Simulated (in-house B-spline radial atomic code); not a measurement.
Binding energies in the actinium ion Ac²⁸⁺

NIST's tabulated ground configuration is [Kr] 4d10 4f14 5s1; each binding energy is the energy of the ion with one electron taken from that subshell, relaxed, less that of the parent. All numbers are computed (Dirac-Hartree-Fock, average of configuration; Fermi nucleus of rms radius 5.66974 fm) with a B-spline radial code for spherical atoms, not measured. Energies include first-order Breit, QED and recoil terms.

| subshell | X-ray name | binding energy (eV) | -ε (eV) | relaxation (eV) |
| --- | --- | --- | --- | --- |
| 2p1/2 | L2 | 19879.8 | 20020.1 | 51.6 |
| 2p3/2 | L3 | 16664.8 | 16763.2 | 46.3 |
| 3p1/2 | M2 | 5433.9 | 5474.9 | 22.6 |
| 3p3/2 | M3 | 4690.8 | 4721.0 | 19.8 |
| 3d3/2 | M4 | 4144.7 | 4175.2 | 23.1 |
| 3d5/2 | M5 | 3993.2 | 4020.6 | 22.2 |
| 4p1/2 | N2 | 1861.3 | 1871.0 | 5.0 |
| 4p3/2 | N3 | 1665.6 | 1672.0 | 3.9 |
| 4d3/2 | N4 | 1417.3 | 1423.0 | 4.2 |
| 4d5/2 | N5 | 1380.5 | 1385.3 | 3.9 |
| 4f5/2 | N6 | 1054.3 | 1059.1 | 4.5 |
| 4f7/2 | N7 | 1045.2 | 1049.5 | 4.3 |
| 5s | O1 | 925.3 | 927.4 | 0.4 |

Relaxation = -ε minus the binding energy without Breit, QED and recoil terms.

Emission lines follow as differences of binding energies, with λ = 12398.42 eV·Å / E:

```csv
line,holes,energy (eV),wavelength (Å)
L3-M5,2p3/2 → 3d5/2,12671.6,0.97844
L2-M4,2p1/2 → 3d3/2,15735.1,0.78795
L2-N4,2p1/2 → 4d3/2,18462.5,0.67155
M5-N7,3d5/2 → 4f7/2,2948.0,4.2057
M4-N6,3d3/2 → 4f5/2,3090.4,4.0119
```

Problem. What does it cost to remove both a 3p3/2 and a 4f7/2 electron?

Solution. 5803 eV, which is 67.06 eV more than the two single binding energies together.

Problem. What does it cost to remove both a 3p3/2 and a 5s electron?

Solution. 5660.7 eV, which is 44.55 eV more than the two single binding energies together.

Problem. What does it cost to remove both a 2p3/2 and a 4f5/2 electron?

Solution. 17787 eV, which is 67.82 eV more than the two single binding energies together.

Run times: 23 timed runs behind this needed 0.71 to 1.7 s of wall time each (median 0.81 s), on one thread (processor not recorded).
